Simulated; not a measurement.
Program: an electronic-structure code.

Input file:

```yaml
accuracy: low
crystal:
  lattice:
    - [5.727565, 0.0, 0.0]
    - [0.0, 8.591347, 0.0]
    - [0.0, 0.0, 18.075]
  atoms:
    - { symbol: Al, position: [0.25, 0.16666667, 0.055325] }
    - { symbol: Al, position: [0.75, 0.16666667, 0.055325] }
    - { symbol: Al, position: [0.25, 0.5, 0.055325] }
    - { symbol: Al, position: [0.75, 0.5, 0.055325] }
    - { symbol: Al, position: [0.25, 0.83333333, 0.055325] }
    - { symbol: Al, position: [0.75, 0.83333333, 0.055325] }
    - { symbol: Al, position: [0.01494663, 0.01226447, 0.17877538] }
    - { symbol: Al, position: [0.494913, 0.017426, 0.18176647] }
    - { symbol: Al, position: [0.00352855, 0.35976339, 0.17771687] }
    - { symbol: Al, position: [0.51664601, 0.34354793, 0.17909939] }
    - { symbol: Al, position: [-0.00141681, 0.66890884, 0.17595733] }
    - { symbol: Al, position: [0.50374428, 0.66796457, 0.18007372] }
    - { symbol: Al, position: [0.28790837, 0.1845587, 0.29413313] }
    - { symbol: Al, position: [0.76790911, 0.18288393, 0.28571902] }
    - { symbol: Al, position: [0.29512328, 0.50930694, 0.29375292] }
    - { symbol: Al, position: [0.77367314, 0.50557771, 0.30132945] }
    - { symbol: Al, position: [0.26464354, 0.84728045, 0.29235302] }
    - { symbol: Al, position: [0.7830573, 0.84472653, 0.29599098] }
    - { symbol: Al, position: [0.02463539, 0.03482017, 0.40226567] }
    - { symbol: Al, position: [0.52406273, 0.02675103, 0.39732578] }
    - { symbol: Al, position: [0.07074172, 0.35097512, 0.40913722] }
    - { symbol: Al, position: [0.55578546, 0.35405872, 0.41674334] }
    - { symbol: Al, position: [0.02812139, 0.67450425, 0.41702101] }
    - { symbol: Al, position: [0.53077488, 0.70450636, 0.41241371] }
basis:
  ecutwfc: 420.0
kpoints:
  mp_grid: { grid: [2, 1, 1] }
hamiltonian:
  xc: pbe
  pseudopotentials: { kind: paw, paw: { folder: soft_1 } }
scf:
  occupations: { method: fermi_dirac, width: 0.05 }
  lower_state_search: "off"
  max_iter: 90
md:
  timestep: 3.0
  n_steps: 25
  ensemble: nvt_langevin
  temperature: 1000.0
  initial_velocities: maxwell_boltzmann
  seed: 948739
  constraints: [{ sites: [0, 1, 2, 3, 4, 5] }]
  temperature_schedule: [{ n_steps: 500, end_temperature: 100.0 }]
```

Command:

```bash
$ dft run input.yaml --threads 1 --pin off --max-ram 3072MiB --backend cpu --events-out ev --progress --plain --runs-dir out
```

Problem. What does the program answer?

Solution. The input was rejected before any iteration.

```
Error: invalid value for `md.temperature_schedule`: takes 500 steps (the sum of its n_steps), more than the run's md.n_steps: 25 — raise that, or shorten the schedule
```

The PBE dynamics run behind this (24 atoms in its input) lasted 0.04 s of wall time on one thread of Intel Xeon Platinum 8488C (Sapphire Rapids), with a peak memory of 0.1 GiB. The host was shared, and the program was a development build.
